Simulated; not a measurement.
Species: Hs. Configuration: [Rn] 5f14 6d6 7s2.

Method: scalar-relativistic Kohn-Sham, LDA (Slater exchange, Perdew-Wang correlation), spin-polarised, spherical densities, finite nucleus; open shells are filled with parallel spins first (spin-orbit coupling, left out, can overturn this in heavy ions); Fermi nuclear charge, rms radius 5.97 fm (estimated from 0.836 A^(1/3) + 0.57 fm); computed with a radial shooting solver on a logarithmic mesh with Libxc functionals.

Energy parts (hartree):
| part | energy |
|---|---|
| total | -42505.1633 |
| kinetic | 54565.0623 |
| electron-nucleus | -111789.4634 |
| Hartree | 15335.8939 |
| exchange-correlation | -616.6561 |

Orbitals (lengths in bohr, moments of r in powers of bohr; <r^-3> diverges for s and p1/2; r(90%) holds 90 % of the orbital's charge):
\begin{tabular}{lrrrrr}
orbital & occ. & eigenvalue (hartree) & <r^-3> & <1/r> & r(90%) \\ \hline
1s up & 1 & -6394.379 & - & 170.4 & 0.0199 \\
1s down & 1 & -6394.379 & - & 170.4 & 0.0199 \\
2s up & 1 & -1278.596 & - & 40.27 & 0.0696 \\
2s down & 1 & -1278.593 & - & 40.27 & 0.0696 \\
2p up & 3 & -985.7174 & 97360 & 29.84 & 0.0717 \\
2p down & 3 & -985.7141 & 97360 & 29.84 & 0.0717 \\
3s up & 1 & -338.9334 & - & 14.49 & 0.169 \\
3s down & 1 & -338.9317 & - & 14.49 & 0.169 \\
3p up & 3 & -260.3365 & 25210 & 11.65 & 0.185 \\
3p down & 3 & -260.3348 & 25210 & 11.65 & 0.185 \\
3d up & 5 & -208.7052 & 2337 & 10.55 & 0.175 \\
3d down & 5 & -208.7026 & 2337 & 10.55 & 0.175 \\
4s up & 1 & -94.53854 & - & 6.350 & 0.350 \\
4s down & 1 & -94.53548 & - & 6.350 & 0.350 \\
4p up & 3 & -69.05772 & 7193 & 5.265 & 0.392 \\
4p down & 3 & -69.05475 & 7193 & 5.265 & 0.392 \\
4d up & 5 & -49.40369 & 625.3 & 4.725 & 0.413 \\
4d down & 5 & -49.40029 & 625.3 & 4.725 & 0.413 \\
4f up & 7 & -30.57987 & 146.4 & 4.376 & 0.408 \\
4f down & 7 & -30.57667 & 146.4 & 4.376 & 0.408 \\
5s up & 1 & -23.44482 & - & 2.995 & 0.685 \\
5s down & 1 & -23.43822 & - & 2.995 & 0.685 \\
5p up & 3 & -15.03488 & 2000 & 2.481 & 0.793 \\
5p down & 3 & -15.02860 & 2000 & 2.481 & 0.793 \\
5d up & 5 & -8.01237 & 150.6 & 2.105 & 0.920 \\
5d down & 5 & -8.00526 & 150.6 & 2.106 & 0.919 \\
5f up & 7 & -1.58376 & 23.35 & 1.625 & 1.23 \\
5f down & 7 & -1.56774 & 23.51 & 1.631 & 1.22 \\
6s up & 1 & -3.86754 & - & 1.317 & 1.45 \\
6s down & 1 & -3.83578 & - & 1.323 & 1.44 \\
6p up & 3 & -1.76374 & 352.3 & 1.007 & 1.86 \\
6p down & 3 & -1.70802 & 359.3 & 1.015 & 1.85 \\
6d up & 5 & -0.22440 & 12.33 & 0.6293 & 3.20 \\
6d down & 1 & -0.15719 & 11.91 & 0.6152 & 3.40 \\
7s up & 1 & -0.31200 & - & 0.4624 & 4.01 \\
7s down & 1 & -0.25933 & - & 0.4435 & 4.23 \\
7p up & 0 & -0.05138 & 19.63 & 0.2751 & 7.03 \\
7p down & 0 & -0.03404 & 14.10 & 0.2475 & 7.94 \\
\end{tabular}

The highest occupied level is 6d down at -4.277 eV. The spin density at the nucleus is 10.0 e/bohr^3 (1s -0.8, 2s -5.3, 3s 1.6, 4s 2.1, 5s -0.1, 6s -95.9, 7s 108.5). The electron density at the nucleus is 2.807e+07 e/bohr^3 (large components only). The density falls to 0.001 e/bohr^3 at r = 4.61 bohr. Spin moment in Bohr magnetons: 4. Summed over all electrons, <r^2> = 82.83 bohr^2, which gives a Langevin (diamagnetic) susceptibility term of -65.6 x 10^-6 cm^3/mol.

Run on one thread of a shared host, so times are rough (Arm Neoverse N1): 0.51 s of CPU time, 0.51 s wall, 14 iterations on 2440 mesh points.
